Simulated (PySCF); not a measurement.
Family: (BN)n rings. All species are isolated molecules in the gas phase. Each species was relaxed from one start; no search for lower structures was made at this level. Multiplicities of some members were assumed.

The vertical ionisation energy (Delta-SCF) from two functionals at the same geometries (CAM-B3LYP-D3(BJ)/def2-SVP), both in PySCF: PBE-D3(BJ)/def2-SVP and CAM-B3LYP-D3(BJ)/def2-SVP. Delta-SCF ions had no search for a lower state. 

```json
[
 {"species": "cyclo-B6N6", "PBE-D3(BJ)/def2-SVP (eV)": "8.92", "CAM-B3LYP-D3(BJ)/def2-SVP (eV)": "9.67"},
 {"species": "cyclo-B8N8", "PBE-D3(BJ)/def2-SVP (eV)": "8.49", "CAM-B3LYP-D3(BJ)/def2-SVP (eV)": "9.46"},
 {"species": "cyclo-B10N10", "PBE-D3(BJ)/def2-SVP (eV)": "8.18", "CAM-B3LYP-D3(BJ)/def2-SVP (eV)": "9.32"},
 {"species": "cyclo-B12N12", "PBE-D3(BJ)/def2-SVP (eV)": "7.95", "CAM-B3LYP-D3(BJ)/def2-SVP (eV)": "9.21"}
]
```

Over these rows, drawn at random from the members with no instability flagged (it was tested for open shells, ions and some series alone), PBE minus CAM-B3LYP-D3(BJ): mean -1.03 eV, from -1.26 eV to -0.75 eV.
